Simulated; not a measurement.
Reaction (formal exchange of groups at a B–C bond): `CC(C)BO` + `BC` → `CBBO` + propane

Calculated with an electronic-structure code (gas phase, PBE0-D4/def2-TZVP geometries, no zero-point term in ΔE). CBS: MP2 limit from def2 TZ/QZ plus the TZ coupled-cluster correction, frozen cores. This one scheme is used for every species. DFT in def2-TZVPP. Each species was taken in one conformer, which may not be the lowest.

`CC(C)BO`:

```xyz
14

C     0.863    0.746    0.980
C     0.122   -0.272    0.111
C    -1.332   -0.406    0.570
B     0.170    0.174   -1.398
O     0.740   -0.556   -2.385
H     1.919    0.830    0.707
H     0.814    0.467    2.037
H     0.417    1.740    0.881
H     0.612   -1.250    0.232
H    -1.384   -0.687    1.626
H    -1.877   -1.162   -0.002
H    -1.865    0.542    0.454
H    -0.314    1.219   -1.744
H     1.115   -1.384   -2.069
```

`BC`:

Cartesian coordinates in Å:
```
B -0.377 0.451 -0.653
C 0.344 -0.288 0.500
H -1.234 1.258 -0.427
H -0.142 0.186 -1.798
H 0.376 0.249 1.449
H -0.297 -1.171 0.677
H 1.330 -0.685 0.252
```

`CBBO`:

Z-matrix (Å, degrees):
```
C
B 1 1.560
H 1 1.093 2 113.8
H 1 1.091 2 116.4 3 129.2
H 1 1.104 2 104.2 3 -113.5
B 2 1.681 1 124.7 3 -142.2
H 2 1.206 1 116.4 3 36.6
O 6 1.360 2 128.5 1 -89.5
H 6 1.210 2 117.9 1 90.6
H 8 0.960 6 114.1 2 -0.3
```

`CCC`:

Cartesian coordinates in Å:
```
C -1.080 -0.096 0.689
C 0.419 -0.055 0.446
C 0.770 0.137 -1.019
H -1.546 -0.917 0.136
H -1.557 0.832 0.361
H -1.314 -0.234 1.747
H 0.862 0.754 1.037
H 0.874 -0.981 0.813
H 1.851 0.164 -1.175
H 0.355 1.073 -1.404
H 0.366 -0.676 -1.630
```

(1) Is it downhill or uphill in electronic energy at CCSD(T)/CBS, and by how much? (Estimate.)

(2) What do these levels give: revPBE-D4, r2SCAN-D4, BHLYP-D4, ωB97X-V, B2PLYP, PBE, BLYP, r2SCAN, BHLYP, HF/def2-SVP, MP2/def2-SVP, CCSD/def2-TZVPP? (An estimate is asked.)

Largest T1 diagnostic among the species: 0.013.

Answers

(1) Computed: Uphill: ΔE = +5.8 kcal/mol.

(2) Computed: revPBE-D4 3.8, r2SCAN-D4 4.6, BHLYP-D4 5.4, ωB97X-V 5.1, B2PLYP 5.0, PBE 2.8, BLYP 2.7, r2SCAN 4.4, BHLYP 4.7, HF/def2-SVP 5.7, MP2/def2-SVP 7.5, CCSD/def2-TZVPP 5.7 kcal/mol.

Leaving LDA and LC-ωPBE aside and taking each functional with its dispersion term where it has one, the values, not all of them listed here, spread over 2.7 kcal/mol, from PBE-D4 to ωB97M-V. LDA lies +1.7 kcal/mol from PBE without D4. The D4 term adds +1.0 kcal/mol with B3LYP and +0.6 kcal/mol with PBE0; it sums over pairs of atoms, weighted by their polarisabilities, and B3LYP, whose exchange is more repulsive, gets the larger term.

B3LYP here is the variant with VWN-RPA as its local correlation; programs differ in this.

Wall times of runs on species here (7 to 14 atoms): revPBE-D4/def2-TZVPP single point (4 runs), 1.2 to 2.3 s each; LC-wPBE/def2-TZVPP single point (3 runs), 1.5 to 3 s each; CCSD(T)/def2-SVP single point (4 runs), 0.81 to 8 s each; wB97X-V/def2-TZVPP single point (4 runs), 3.7 to 9 s each; PBE0-D4/def2-TZVP relaxation (4 runs), 12 to 48 s each; PBE0-D4/def2-TZVP vibrational analysis (4 runs), 38 s to 3.2 min each. They ran on 2 to 4 threads of Arm Neoverse V1 or Arm Neoverse V2 (where recorded). Some hosts were shared, so the times are rough. The program was a development build.
